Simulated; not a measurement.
Born–Oppenheimer molecular dynamics of C₃H₉AlSi (14 atoms, charge 0, multiplicity 1). It starts at the highest image of a converged band. Of that band: The profile has 3 maxima (images 1, 3, 5) with wells between them (images 2, 4): this band takes more than one step, which may be the mechanism or a detour left from its start path. Neighbouring images differ by up to 2.2 eV, so the band resolves the path poorly. A vibrational analysis at the climbing image gives one clearly imaginary mode, 475i cm⁻¹: a first-order saddle point.

The calculation used RKS PBE0-D4/def2-SVP.

* ensemble: NVE (velocity Verlet)
* time step: 0.5 fs
* steps asked: 79
* starting velocities drawn for: 100 K
* seed: 5463

First frame:

```xyz
14
Properties=species:S:1:pos:R:3
C -1.985 1.855 0.069
Al -0.334 0.810 0.014
C 0.537 -0.523 1.238
C 0.950 -1.649 0.493
Si 0.820 -0.825 -1.403
H -2.094 2.374 1.035
H -2.001 2.620 -0.724
H -2.872 1.216 -0.070
H 1.118 -0.269 2.139
H 1.191 1.365 0.338
H 0.098 -2.264 0.146
H 1.825 -2.255 0.771
H 2.254 -0.503 -1.713
H 0.478 -1.982 -2.304
```

What does the run give?

The run went to its last step.

```yaml
steps_done: 79
time_covered: 39.5 fs
mean_temperature_over_the_second_half: 51 K
spread_of_the_potential_energy_over_the_second_half: 1.2 meV per atom
mean_potential_energy_of_the_second_half_above_the_start: 5.5 meV per atom
```

The conserved energy stayed within 0.1 meV per atom of its start (net change 0.055 meV per atom), so the integration is sound. A run of 0.04 ps of so small a system gives no equilibrium averages. The orbitals stay closed-shell, which can raise the energy where a bond breaks towards radicals; this wasn't checked here.

What happens to the structure?

The step under study would form Al2–H10 and break C3–H10. These pairs go: Al2–H10 1.65 → 1.66 Å, C3–H10 2.19 → 2.11 Å. In the last frame they stand as after the step (other bonds may differ from the relaxed reactants and products). It ends as one piece, C3H9AlSi. Pairs count as bonded within 1.25 times the sum of covalent radii (0.12 Å more for H–H). This is one draw of velocities; another would differ in detail.

How do temperature and energy run in time?


```csv
time (fs),T (K),potential energy less start (eV),conserved less start (meV/atom)
0.0,100,0.000,0.00
1.0,87,0.021,0.03
2.0,62,0.061,0.07
3.0,46,0.085,0.09
4.0,49,0.081,0.07
5.0,60,0.063,0.03
6.0,60,0.062,0.02
7.0,43,0.090,0.05
8.0,28,0.114,0.10
9.0,36,0.100,0.08
10.0,60,0.063,0.02
11.0,70,0.047,0.01
12.0,60,0.063,0.04
13.0,44,0.088,0.08
14.0,41,0.092,0.08
15.0,54,0.073,0.06
16.0,67,0.052,0.02
17.0,64,0.057,0.02
18.0,43,0.089,0.06
19.0,29,0.112,0.10
20.0,39,0.095,0.07
21.0,60,0.063,0.02
22.0,65,0.055,0.02
23.0,51,0.076,0.05
24.0,36,0.100,0.08
25.0,34,0.103,0.08
26.0,47,0.082,0.05
27.0,61,0.061,0.02
28.0,59,0.064,0.02
29.0,44,0.088,0.07
30.0,39,0.097,0.09
31.0,53,0.073,0.05
32.0,70,0.047,0.01
33.0,69,0.049,0.02
34.0,53,0.074,0.06
35.0,40,0.095,0.08
36.0,40,0.094,0.07
37.0,52,0.075,0.04
38.0,59,0.064,0.02
39.0,49,0.080,0.03
```

Run time: 5 min on 2 threads of Arm Neoverse V1 (shared host), peak memory 0.29 GiB.
